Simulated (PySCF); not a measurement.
Calculation: B3LYP-D3(BJ)/def2-TZVP // PBE-D3(BJ)/def2-SVP (PySCF). All species are isolated molecules in the gas phase. One relaxed conformer stands for a flexible species; it need not be the lowest. B3LYP has the VWN-RPA correlation part, as in Gaussian. 

Reference species: [Zr(NH2)4] (neutral, multiplicity 1).

```yaml
HOMO: -6.47 eV
coordination_number: 4
```

Changed species: [Zr(NH2)3(OCH3)] (1 of 4 NH2 replaced by OCH3; the reference has 0 of 4 NH2 replaced by OCH3).

### Question
Give the shifts of the HOMO and coordination number.

### Answer
the HOMO stays essentially unchanged; the coordination number stays essentially unchanged.
